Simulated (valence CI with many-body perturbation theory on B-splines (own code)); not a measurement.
Sg⁹³⁺: key properties

Computed by relativistic CI+MBPT: three valence electrons over a frozen Dirac-Fock core [Ne], a basis of 11 s, 11 p, 10 d, 8 f, 5 g, 2 h functions for each j, with the one-electron correlation potential Σ1, the two-electron term Σ2, the three-electron term Σ3, Breit, model QED; selected CI, second order for the rest, scaled by the run's own slope (own B-spline code, finite nucleus).

No measured spectrum was set against this ion. As an estimate, large intervals hold to a few tenths of a per cent, small ones and those within an open d or f shell to about a per cent.

Levels are named by their leading jj configuration (3d3/2^4 stands for four electrons in 3d with j = 3/2), which in mixed levels can hold well under half, so a name can repeat and another be missing.

Rates and lifetimes use the calculated energies. Strong lines usually hold to 10 to 20 %, long lifetimes can be off by a factor of two.

Q: What is the ground level?

A: (3s^2 3p1/2) J=1/2, composition 100 % 3s2.3p 2P°, g = 0.620.

Q: What is the ionisation energy?

A: 16828 eV; NIST lists 16800 ± 400 eV (theoretical).

Q: Where does the other parity begin?

A: At (3s 3p1/2^2) J=1/2, 308.5 eV.

Q: Name the longest-lived excited levels whose lifetime is computed, and their main decay.

A: (3s 3p1/2 3p3/2) J=5/2 at 2506.5 eV lives 21.5 ps, mostly by E1 to (3s^2 3p3/2) J=3/2; (3s 3p3/2 3d5/2) J=9/2 at 5455.2 eV lives 19.1 ps, mostly by M1 to (3s 3p1/2 3d5/2) J=7/2.

Q: How well does LS coupling describe the low levels?

A: Among the lowest 20 levels the leading LS term, summed over configurations, holds 60 % on average. For single configurations the figures are 56 % in LS and 92 % in jj coupling. Terms mix most in the J = 5/2 level at 3631.1 eV, where the leading one holds 37 %.

Q: Among levels below 9407.1 eV, which E1 lines absorb most strongly from the ground level?

A: to (3s^2 3d3/2) J=3/2 at 0.4759 nm, f = 1.01; to (3s 3p1/2 3p3/2) J=1/2 at 0.4853 nm, f = 0.361; to (3s 3p1/2 4p1/2) J=3/2 at 0.1524 nm, f = 0.188.

Cost: the run behind this took 55 s of wall time on one thread of Intel Xeon 6975P-C (Granite Rapids). The host was shared with other jobs.
